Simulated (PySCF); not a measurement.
Choosing a molecule for a target property.

All species are isolated and taken at one optimised geometry, non-relativistic unless stated. Electronic properties by PySCF.

Dipoles, sizes and rotational constants follow the conformer. The torsions of the flexible species, by atom-mapped SMILES:
- `[CH3:1][O:2][CH2:3][C@H:4]([CH3:5])[CH2:6][F:7]`: C1–O2–C3–C4 -179°, O2–C3–C4–C5 -177°, C3–C4–C6–F7 -173°
- `[CH2:1]1[CH2:2][C@@H:3]([N:4]2[CH2:5][CH2:6]2)[SiH2:7]1`: C2–C3–N4–C5 148°
- `[CH3:1][CH2:2][CH2:3][CH2:4][Cl:5]`: C1–C2–C3–C4 180°, C2–C3–C4–Cl5 180°
- `[CH2:1]=[CH:2]/[CH:3]=[P:4]/[N:5]([SiH3:6])[SiH3:7]`: C1–C2–C3–P4 -179°, C3–P4–N5–Si6 26°
- `[CH3:1][CH:2]([CH3:3])[CH:4]=[C:5]=[CH:6][C:7]#[N:8]`: C1–C2–C4–C5 -117°
- `[CH3:1][O:2][CH2:3][F:4]`: C1–O2–C3–F4 68°

Question: Wanted: HOMO–LUMO gap between 7 eV and 8 eV (B3LYP/def2-SVPD) and HOMO energy above -8.2 eV (B3LYP/def2-SVPD), at GFN2-xTB geometries. Which candidate meets both?
A. `C(F)[C@H](COC)C` (C5H11FO)
B. `COCF` (C2H5FO)
C. `CC(C)C=C=CC#N` (C7H9N)
D. `C=C/C=P/N([SiH3])[SiH3]` (C3H10NPSi2)
E. `CCCCCl` (C4H9Cl)
F. `C1C[C@@H](N2CC2)[SiH2]1` (C5H11NSi)

Answer: A. Computed values:
```
                             species  HOMO–LUMO gap  HOMO energy
C=C/C=P/N([SiH3])[SiH3] (C3H10NPSi2)        4.00 eV     -5.83 eV
  C1C[C@@H](N2CC2)[SiH2]1 (C5H11NSi)        5.90 eV     -5.98 eV
               CC(C)C=C=CC#N (C7H9N)        6.31 eV     -7.76 eV
           C(F)[C@H](COC)C (C5H11FO)        7.81 eV     -7.45 eV
                     CCCCCl (C4H9Cl)        8.28 eV     -8.05 eV
                       COCF (C2H5FO)        8.77 eV     -8.30 eV
```

Question: Wanted: electronic spatial extent ⟨r²⟩ about the centre of nuclear charge between 1300 bohr² and 1600 bohr² (B3LYP/def2-SVPD) and static isotropic polarisability above 68 au (B3LYP/def2-SVPD), at GFN2-xTB geometries. Which candidate meets both?
A. `C(F)[C@H](COC)C` (C5H11FO)
B. `COCF` (C2H5FO)
C. `C1C[C@@H](N2CC2)[SiH2]1` (C5H11NSi)
D. `CCCCCl` (C4H9Cl)
E. `C=C/C=P/N([SiH3])[SiH3]` (C3H10NPSi2)
F. `CC(C)C=C=CC#N` (C7H9N)

Answer: F. Computed values:
```csv
species,electronic spatial extent ⟨r²⟩ about the centre of nuclear charge,static isotropic polarisability
COCF (C2H5FO),284 bohr²,33.4 au
CCCCCl (C4H9Cl),905 bohr²,65.9 au
C1C[C@@H](N2CC2)[SiH2]1 (C5H11NSi),961 bohr²,90.8 au
C(F)[C@H](COC)C (C5H11FO),1062 bohr²,69.3 au
CC(C)C=C=CC#N (C7H9N),1460 bohr²,94.8 au
C=C/C=P/N([SiH3])[SiH3] (C3H10NPSi2),1838 bohr²,135.6 au
```

Question: Wanted: lowest triplet excitation (Tamm–Dancoff) above 7 eV (TDA B3LYP/def2-SVPD) and dipole moment below 2 D (B3LYP/def2-SVPD), at GFN2-xTB geometries. Which candidate meets both?
A. `CC(C)C=C=CC#N` (C7H9N)
B. `COC[C@H](C)CF` (C5H11FO)
C. `COCF` (C2H5FO)
D. `C=C/C=P/N([SiH3])[SiH3]` (C3H10NPSi2)
E. `C1C[C@@H](N2CC2)[SiH2]1` (C5H11NSi)

Answer: C. Computed values:
```csv
species,lowest triplet excitation (Tamm–Dancoff),dipole moment
C=C/C=P/N([SiH3])[SiH3] (C3H10NPSi2),2.14 eV,1.18 D
CC(C)C=C=CC#N (C7H9N),3.99 eV,4.99 D
C1C[C@@H](N2CC2)[SiH2]1 (C5H11NSi),4.71 eV,0.75 D
COC[C@H](C)CF (C5H11FO),6.66 eV,2.85 D
COCF (C2H5FO),7.60 eV,1.74 D
```

Question: Wanted: lowest singlet excitation below 6 eV (TDDFT B3LYP/def2-SVPD) and smallest rotational constant below 1 GHz (GFN2-xTB), at GFN2-xTB geometries. Which candidate meets both?
A. `C=C/C=P/N([SiH3])[SiH3]` (C3H10NPSi2)
B. `C1C[C@@H](N2CC2)[SiH2]1` (C5H11NSi)
C. `COCF` (C2H5FO)
D. `COC[C@H](C)CF` (C5H11FO)
E. `CCCCCl` (C4H9Cl)

Answer: A. Computed values:
```
                             species  lowest singlet excitation  smallest rotational constant
C=C/C=P/N([SiH3])[SiH3] (C3H10NPSi2)                    4.00 eV                     0.620 GHz
  C1C[C@@H](N2CC2)[SiH2]1 (C5H11NSi)                    5.15 eV                     1.390 GHz
             COC[C@H](C)CF (C5H11FO)                    6.81 eV                     1.110 GHz
                     CCCCCl (C4H9Cl)                    7.18 eV                     1.278 GHz
                       COCF (C2H5FO)                    7.76 eV                     4.817 GHz
```

Time and hardware: 6 timed runs behind this (TDDFT B3LYP/def2-SVPD; inputs of 9 to 18 atoms) took 5.4 s to 1.9 min of wall time each (median 65 s), on one thread of various Arm Neoverse and Intel Xeon processors (where recorded). Some hosts were shared with other jobs.
